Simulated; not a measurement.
Reactions of `C[S][GeH]([F])[F]`.

Calculated with an electronic-structure code (gas phase, PBE0-D4/def2-TZVP geometries, no zero-point term in ΔE). CBS: MP2 limit from def2 TZ/QZ plus the TZ coupled-cluster correction, frozen cores. This one scheme is used for every species. Functionals use def2-TZVPP. B3LYP here is the variant with VWN-RPA as its local correlation; programs differ in this. For Ge outer-core shells are correlated without core-valence functions, which leaves a few kJ/mol of doubt a bond. Scalar relativity is left out up to krypton. Each species was taken in one conformer, which may not be the lowest.

```csv
reaction,CCSD(T)/CBS(def2) (kcal/mol)
`C[S][GeH]([F])[F]` → `C[S][Ge][F]` + H–F,24.6
`C[S][GeH]([F])[F]` + `CC1CCOCO1` → `C[S][Ge]([CH3])([F])[F]` + `C1COCOC1`,-8.0
`C[S][GeH]([F])[F]` + CH₃OH → `C[O][GeH]([F])[F]` + CH₃SH,0.1
`C[S][GeH]([F])[F]` + `CCO` → `CC[O][GeH]([F])[F]` + CH₃SH,?
```

Q: Fill in the missing values. (Best estimate.)

A: the program gave: `C[S][GeH]([F])[F]` + `CCO` → `CC[O][GeH]([F])[F]` + CH₃SH: +1.2 kcal/mol.

Largest T1 diagnostic: 0.015, for `C[S][Ge][F]`.

Wall times of runs on species here: PBE0-D4/def2-TZVP vibrational analysis (9 runs), 1.2 s to 3.4 min each. They ran on 2 to 4 threads of various Arm Neoverse and Intel Xeon processors (where recorded), plus one NVIDIA H100 GPU for 2 of the runs. Some shared hosts and GPUs; development build.
